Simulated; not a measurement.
CH7AlFGaSi2, SMILES `C[Si]1([SiH2]F)[AlH][GaH]1`. Total charge 0; spin multiplicity 1. The structure was optimised at the PBE0-D4/def2-TZVP level. It is one conformer, not always the lowest.

```xyz
13

C     0.218   -1.972   -1.310
Si    0.582   -0.486   -0.195
Si   -1.199    0.998   -0.129
F    -1.202    2.419   -0.878
Al    0.166    0.559    2.039
Ga    1.962    1.276    0.479
H     0.334   -1.697   -2.361
H    -0.795   -2.346   -1.151
H     0.925   -2.773   -1.086
H    -2.503    0.367   -0.458
H    -1.423    1.401    1.357
H    -0.451    0.398    3.492
H     3.387    1.857    0.201
```

Q: What is the dipole moment at B3LYP/def2-TZVPP? (Estimate.)

A: Computed: 1.86 D, with components (0.05, -1.85, -0.13) D in this frame, pointing from negative to positive charge.

Q: And with PBE, r2SCAN, ωB97M-V? (Estimate.)

A: the program gave: PBE 1.86 D, r2SCAN 1.90 D, ωB97M-V 1.80 D.

Q: Give the Mulliken charges with B3LYP, ωB97M-V, PBE in def2-TZVPP. (Best estimate.)

A: the program gave:
| atom | B3LYP | ωB97M-V | PBE |
| --- | --- | --- | --- |
| C1 | -0.41 | -0.45 | -0.40 |
| Si2 | 0.05 | 0.03 | 0.00 |
| Si3 | 0.44 | 0.35 | 0.36 |
| F4 | -0.32 | -0.30 | -0.27 |
| Al5 | 0.18 | 0.15 | 0.15 |
| Ga6 | 0.00 | -0.03 | 0.02 |
| H7 | 0.11 | 0.13 | 0.12 |
| H8 | 0.11 | 0.12 | 0.11 |
| H9 | 0.11 | 0.12 | 0.11 |
| H10 | -0.08 | -0.03 | -0.07 |
| H11 | -0.09 | -0.04 | -0.05 |
| H12 | -0.10 | -0.08 | -0.08 |
| H13 | -0.02 | 0.03 | -0.01 |

B3LYP here is the variant with VWN-RPA as its local correlation; programs differ in this.

Wall times of runs on this molecule (13 atoms): PBE0-D4/def2-TZVPP single point, 2.4 s; B97M-V/def2-TZVPP single point, 3.7 s; wB97M-V/def2-TZVPP single point, 8 s; PBE0-D4/def2-TZVP relaxation, 83 s; PBE0-D4/def2-TZVP vibrational analysis, 1.7 min. They ran on one NVIDIA H100 GPU, with 2 threads of AMD EPYC 7R13. The hosts and some GPUs were shared with other jobs. The program was a development build.
